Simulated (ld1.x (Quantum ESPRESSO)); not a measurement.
Pseudopotential generation for Yb (Z = 70): RRKJ, PBEsol, non-relativistic.

Input for ld1.x (Quantum ESPRESSO) 7.5:

```
&input
   title='Yb', zed=70., rel=0, dft='PBESOL', iswitch=3,
   config='[Xe] 4f14 5d0 6s2 6p0',
   nld=4, rlderiv=2.65, eminld=-5.0, emaxld=5.0, deld=0.02
 /
 &inputp
   pseudotype=2, tm=.false., rho0=0.001, lloc=0,
   nlcc=.false.,
   file_pseudopw='Yb.UPF', file_wfcaegen='ae.wfc', file_wfcncgen='nc.wfc', file_beta='beta', file_chi='chi'
 /
4
5P  2  1   6.00   0.00  1.95  1.95  0.0
5D  3  2   0.00   0.00  2.45  2.45  0.0
4F  4  3  14.00   0.00  0.65  0.65  0.0
5S  1  0   2.00   0.00  1.75  1.75  0.0
 &test
   configts(1)='4f14 5s2 5p6 5d0 6s2 6p0'
 /
```

Command:

```bash
ld1.x < Yb.in > Yb.out
```

Resulting log (shortened: banner, matrices, multipoles, cross overlaps and the repeated all-electron block are left out):

```
Program LD1 v.7.5
     --------------------------- All-electron run ----------------------------

     Yb

     atomic number is 70.00
     dft =PBESOL   lsd =0 sic =0 latt =0  beta=0.20 tr2=1.0E-14
     Exchange-correlation= PBESOL
                           (   1   4  10   8   0   0   0)
     mesh =1269 r(mesh) =  99.63413 a.u. xmin = -7.00 dx = 0.01250
     1 Ry =  13.60569312 eV

     n l     nl                  e(Ry)          e(Ha)          e(eV)
     1 0     1S 1( 2.00)     -4169.9918     -2084.9959    -56735.6287
     2 0     2S 1( 2.00)      -676.1843      -338.0921     -9199.9560
     2 1     2P 1( 6.00)      -646.4154      -323.2077     -8794.9295
     3 0     3S 1( 2.00)      -151.0126       -75.5063     -2054.6316
     3 1     3P 1( 6.00)      -137.4107       -68.7054     -1869.5680
     4 0     4S 1( 2.00)       -28.6657       -14.3329      -390.0170
     4 1     4P 1( 6.00)       -23.1380       -11.5690      -314.8090
     3 2     3D 1(10.00)      -112.0433       -56.0216     -1524.4263
     5 0     5S 1( 2.00)        -3.3607        -1.6804       -45.7248
     5 1     5P 1( 6.00)        -1.9236        -0.9618       -26.1724
     4 2     4D 1(10.00)       -13.1511        -6.5755      -178.9295
     4 3     4F 1(14.00)        -0.5591        -0.2795        -7.6067
     5 2     5D 1( 0.00)        -0.1061        -0.0530        -1.4433
     6 0     6S 1( 2.00)        -0.2655        -0.1328        -3.6129
     6 1     6P 1( 0.00)        -0.0955        -0.0478        -1.2999

     final scf error:  6.6E-15 reached in  37 iterations

     Etot =  -26782.994304 Ry,  -13391.497152 Ha, -364401.201417 eV

     Ekin =   26774.825710 Ry,   13387.412855 Ha,  364290.062029 eV
     Encl =  -63792.303261 Ry,  -31896.151630 Ha, -867938.501777 eV
     Eh   =   10786.279024 Ry,    5393.139512 Ha,  146754.802346 eV
     Exc  =    -551.795777 Ry,    -275.897889 Ha,   -7507.564015 eV

     normalization and overlap integrals

     s(1S/1S) =  1.000000  <r> =   0.0217  <r2> =    0.0006  r(max) =   0.0143
     s(2S/2S) =  1.000000  <r> =   0.0917  <r2> =    0.0099  r(max) =   0.0782
     s(2P/2P) =  1.000000  <r> =   0.0777  <r2> =    0.0073  r(max) =   0.0609
     s(3S/3S) =  1.000000  <r> =   0.2344  <r2> =    0.0626  r(max) =   0.2152
     s(3P/3P) =  1.000000  <r> =   0.2243  <r2> =    0.0581  r(max) =   0.2047
     s(4S/4S) =  1.000000  <r> =   0.5272  <r2> =    0.3135  r(max) =   0.4912
     s(4P/4P) =  1.000000  <r> =   0.5372  <r2> =    0.3282  r(max) =   0.4912
     s(3D/3D) =  1.000000  <r> =   0.1975  <r2> =    0.0456  r(max) =   0.1615
     s(5S/5S) =  1.000000  <r> =   1.3221  <r2> =    1.9716  r(max) =   1.1636
     s(5P/5P) =  1.000000  <r> =   1.5070  <r2> =    2.5944  r(max) =   1.2860
     s(4D/4D) =  1.000000  <r> =   0.5628  <r2> =    0.3677  r(max) =   0.4912
     s(4F/4F) =  1.000000  <r> =   0.7466  <r2> =    0.7544  r(max) =   0.4731
     s(5D/5D) =  1.000000  <r> =   3.2858  <r2> =   14.0119  r(max) =   1.9670
     s(6S/6S) =  1.000000  <r> =   4.2361  <r2> =   20.4162  r(max) =   3.5841
     s(6P/6P) =  1.000000  <r> =   5.7316  <r2> =   37.9073  r(max) =   4.7186

     ------------------------ End of All-electron run ------------------------

     --------------------- Generating NC pseudopotential ---------------------

      Generating local pot.: lloc=0, matching radius rcloc =   1.7500

      Wfc   5P  rcut= 1.967  Estimated cut-off energy=       46.77 Ry
      This function has    0 nodes for 0 < r <    1.967

      Wfc   5D  rcut= 2.463  Estimated cut-off energy=       38.07 Ry
      This function has    0 nodes for 0 < r <    2.463

      Wfc   4F  rcut= 0.655  Estimated cut-off energy=      685.06 Ry
      This function has    0 nodes for 0 < r <    0.655

     ------------------- End of pseudopotential generation -------------------

     Computing logarithmic derivative in   2.63867
     Message from routine run_pseudo:
     Warning: convergence not achieved
     Computing logarithmic derivative in   2.63867
     Computing the partial wave expansion
       no projector for channel:   0
     R is outside the sphere for l=    1 j= 0.00
     R is outside the sphere for l=    2 j= 0.00
     R is outside the sphere for l=    3 j= 0.00

     ---------------------- Testing the pseudopotential ----------------------

     Yb

     atomic number is 70.00   valence charge is 24.00
     dft =PBESOL   lsd =0 sic =0 latt =0  beta=0.20 tr2=1.0E-14
     mesh =1269 r(mesh) =  99.63413 xmin = -7.00 dx = 0.01250

     n l     nl             e AE (Ry)        e PS (Ry)    De AE-PS (Ry)
     4 3     4F   1(14.00)       -0.55908       -0.55908       -0.00000
     1 0     5S   1( 2.00)       -3.36071       -3.36071        0.00000
     2 1     5P   1( 6.00)       -1.92363       -1.92363        0.00000
     3 2     5D   1( 0.00)       -0.10608       -0.10608        0.00000
     2 0     6S   1( 2.00)       -0.26554       -0.27962        0.01407  !
     3 1     6P   1( 0.00)       -0.09554       -0.10227        0.00673  !

     eps = 5.1E-12  iter =201

     Etot =  -26782.994304 Ry,  -13391.497152 Ha, -364401.201417 eV
     Etotps =  -491.334048 Ry,    -245.667024 Ha,   -6684.940280 eV

     Ekin =     711.568410 Ry,     355.784205 Ha,    9681.381417 eV
     Encl =    -976.433375 Ry,    -488.216687 Ha,  -13285.052851 eV
     Ehrt =     478.449263 Ry,     239.224631 Ha,    6509.633844 eV
     Ecxc =     -44.157811 Ry,     -22.078905 Ha,    -600.797621 eV
     Epseu=    -660.760535 Ry,    -330.380268 Ha,   -8990.105069 eV

     ---------------------- End of pseudopotential test ----------------------
```

Generation and configuration tests took about 3.4 s on one core of a shared server CPU.

Transferability test of the new file with ld1.x, input:

```
&input
   title='Yb', zed=70., rel=0, dft='PBESOL', iswitch=2,
   config='[Xe] 4f14 5d0 6s2 6p0'
 /
 &test
   file_pseudo='Yb.UPF', nconf=8,
   configts(1)='4f14 5s2 5p6 5d0 6s2 6p0',
   configts(2)='4f14 5s2 5p6 5d0 6s1 6p0',
   configts(3)='4f14 5s2 5p6 5d0 6s0 6p0',
   configts(4)='4f13 5s2 5p6 5d0 6s0 6p0',
   configts(5)='4f14 5s1 5p6 5d0 6s2 6p0',
   configts(6)='4f14 5s2 5p6 5d0 6s0 6p2',
   configts(7)='4f13 5s2 5p6 5d1 6s1 6p0',
   configts(8)='4f14 5s2 5p6 5d1 6s0 6p0'
 /
```

```bash
ld1.x < Yb.test.in > Yb.test.out
```

Pseudopotential blocks of its output, shortened (energy terms left out; the distinct warnings before each block abridged to one line each):

```
     Warning: convergence not achieved
     ---------------------- Testing the pseudopotential ----------------------

     n l     nl             e AE (Ry)        e PS (Ry)    De AE-PS (Ry)
     4 3     4F   1(14.00)       -0.55908       -0.55908       -0.00000
     1 0     5S   1( 2.00)       -3.36071       -3.36071        0.00000
     2 1     5P   1( 6.00)       -1.92363       -1.92363       -0.00000
     3 2     5D   1( 0.00)       -0.10608       -0.10608       -0.00000
     2 0     6S   1( 2.00)       -0.26554       -0.27962        0.01407  !
     3 1     6P   1( 0.00)       -0.09554       -0.10227        0.00673  !

     eps = 3.7E-11  iter =201

     Etot =  -26782.994305 Ry,  -13391.497152 Ha, -364401.201424 eV
     Etotps =  -491.334048 Ry,    -245.667024 Ha,   -6684.940279 eV

     ---------------------- End of pseudopotential test ----------------------

          Warning: convergence not achieved
     ---------------------- Testing the pseudopotential ----------------------

     n l     nl             e AE (Ry)        e PS (Ry)    De AE-PS (Ry)
     4 3     4F   1(14.00)       -1.03116       -1.04565        0.01449  !
     1 0     5S   1( 2.00)       -3.83402       -3.84769        0.01367  !
     2 1     5P   1( 6.00)       -2.39503       -2.40825        0.01321  !
     3 2     5D   1( 0.00)       -0.52323       -0.53225        0.00902  !
     2 0     6S   1( 1.00)       -0.62600       -0.65145        0.02545  !
     3 1     6P   1( 0.00)       -0.40635       -0.42402        0.01766  !

     eps = 1.3E-11  iter =201

     Etot =  -26782.551731 Ry,  -13391.275866 Ha, -364395.179906 eV
     Etotps =  -490.872063 Ry,    -245.436031 Ha,   -6678.654647 eV
     dEtot_ae =       0.442573 Ry
     dEtot_ps =       0.461985 Ry,   Delta E=      -0.019412 Ry

     ---------------------- End of pseudopotential test ----------------------

          Warning: convergence not achieved
     ---------------------- Testing the pseudopotential ----------------------

     n l     nl             e AE (Ry)        e PS (Ry)    De AE-PS (Ry)
     4 3     4F   1(14.00)       -1.58518       -1.62194        0.03676  !
     1 0     5S   1( 2.00)       -4.38959       -4.42305        0.03346  !
     2 1     5P   1( 6.00)       -2.94608       -2.97799        0.03192  !
     3 2     5D   1( 0.00)       -1.00887       -1.03223        0.02336  !
     2 0     6S   1( 0.00)       -1.00986       -1.05545        0.04558  !
     3 1     6P   1( 0.00)       -0.73075       -0.77221        0.04146  !

     eps = 8.3E-12  iter =201

     Etot =  -26781.733510 Ry,  -13390.866755 Ha, -364384.047441 eV
     Etotps =  -490.019553 Ry,    -245.009776 Ha,   -6667.055656 eV
     dEtot_ae =       1.260795 Ry
     dEtot_ps =       1.314496 Ry,   Delta E=      -0.053701 Ry

     ---------------------- End of pseudopotential test ----------------------

          Warning: convergence not achieved
     ---------------------- Testing the pseudopotential ----------------------

     n l     nl             e AE (Ry)        e PS (Ry)    De AE-PS (Ry)
     4 3     4F   1(13.00)       -3.02270       -3.05874        0.03604  !
     1 0     5S   1( 2.00)       -5.56078       -5.57963        0.01885  !
     2 1     5P   1( 6.00)       -4.05334       -4.06912        0.01578  !
     3 2     5D   1( 0.00)       -1.89324       -1.90168        0.00844  !
     2 0     6S   1( 0.00)       -1.64348       -1.72609        0.08261  !
     3 1     6P   1( 0.00)       -1.28470       -1.39616        0.11146  !

     eps = 2.1E-11  iter =201

     Etot =  -26779.446827 Ry,  -13389.723413 Ha, -364352.935529 eV
     Etotps =  -487.695230 Ry,    -243.847615 Ha,   -6635.431631 eV
     dEtot_ae =       3.547478 Ry
     dEtot_ps =       3.638818 Ry,   Delta E=      -0.091341 Ry

     ---------------------- End of pseudopotential test ----------------------

          Warning: convergence not achieved
     ---------------------- Testing the pseudopotential ----------------------

     n l     nl             e AE (Ry)        e PS (Ry)    De AE-PS (Ry)
     4 3     4F   1(14.00)       -1.52309       -1.49216       -0.03094  !
     1 0     5S   1( 1.00)       -4.27649       -4.26013       -0.01636  !
     2 1     5P   1( 6.00)       -2.79981       -2.78734       -0.01247  !
     3 2     5D   1( 0.00)       -0.77233       -0.76421       -0.00812  !
     2 0     6S   1( 2.00)       -0.75316       -0.78081        0.02766  !
     3 1     6P   1( 0.00)       -0.49157       -0.51831        0.02674  !

     eps = 1.8E-12  iter =201

     Etot =  -26779.185989 Ry,  -13389.592995 Ha, -364349.386654 eV
     Etotps =  -487.533257 Ry,    -243.766629 Ha,   -6633.227887 eV
     dEtot_ae =       3.808315 Ry
     dEtot_ps =       3.800791 Ry,   Delta E=       0.007525 Ry

     ---------------------- End of pseudopotential test ----------------------

          Warning: convergence not achieved
     ---------------------- Testing the pseudopotential ----------------------

     n l     nl             e AE (Ry)        e PS (Ry)    De AE-PS (Ry)
     4 3     4F   1(14.00)       -0.74418       -0.74151       -0.00268
     1 0     5S   1( 2.00)       -3.54856       -3.54498       -0.00357
     2 1     5P   1( 6.00)       -2.10837       -2.10479       -0.00359
     3 2     5D   1( 0.00)       -0.23543       -0.23260       -0.00283
     2 0     6S   1( 0.00)       -0.35319       -0.36859        0.01540  !
     3 1     6P   1( 2.00)       -0.16856       -0.17663        0.00807  !

     eps = 1.2E-11  iter =201

     Etot =  -26782.639884 Ry,  -13391.319942 Ha, -364396.379282 eV
     Etotps =  -490.964832 Ry,    -245.482416 Ha,   -6679.916834 eV
     dEtot_ae =       0.354421 Ry
     dEtot_ps =       0.369216 Ry,   Delta E=      -0.014795 Ry

     ---------------------- End of pseudopotential test ----------------------

          Warning: convergence not achieved
     ---------------------- Testing the pseudopotential ----------------------

     n l     nl             e AE (Ry)        e PS (Ry)    De AE-PS (Ry)
     4 3     4F   1(13.00)       -1.57926       -1.60241        0.02315  !
     1 0     5S   1( 2.00)       -4.13232       -4.13247        0.00015
     2 1     5P   1( 6.00)       -2.64822       -2.64452       -0.00370
     3 2     5D   1( 1.00)       -0.64160       -0.63831       -0.00329
     2 0     6S   1( 1.00)       -0.67588       -0.71140        0.03551  !
     3 1     6P   1( 0.00)       -0.43523       -0.46530        0.03007  !

     eps = 1.7E-12  iter =201

     Etot =  -26781.833553 Ry,  -13390.916777 Ha, -364385.408595 eV
     Etotps =  -490.139127 Ry,    -245.069564 Ha,   -6668.682555 eV
     dEtot_ae =       1.160752 Ry
     dEtot_ps =       1.194921 Ry,   Delta E=      -0.034169 Ry

     ---------------------- End of pseudopotential test ----------------------

          Warning: convergence not achieved
     ---------------------- Testing the pseudopotential ----------------------

     n l     nl             e AE (Ry)        e PS (Ry)    De AE-PS (Ry)
     4 3     4F   1(14.00)       -0.86763       -0.90391        0.03628  !
     1 0     5S   1( 2.00)       -3.66710       -3.69460        0.02750  !
     2 1     5P   1( 6.00)       -2.23697       -2.26217        0.02519  !
     3 2     5D   1( 1.00)       -0.41715       -0.43292        0.01577  !
     2 0     6S   1( 0.00)       -0.55162       -0.58024        0.02862  !
     3 1     6P   1( 0.00)       -0.34893       -0.36815        0.01922  !

     eps = 1.8E-12  iter =201

     Etot =  -26782.432130 Ry,  -13391.216065 Ha, -364393.552645 eV
     Etotps =  -490.738054 Ry,    -245.369027 Ha,   -6676.831365 eV
     dEtot_ae =       0.562175 Ry
     dEtot_ps =       0.595994 Ry,   Delta E=      -0.033819 Ry

     ---------------------- End of pseudopotential test ----------------------
```
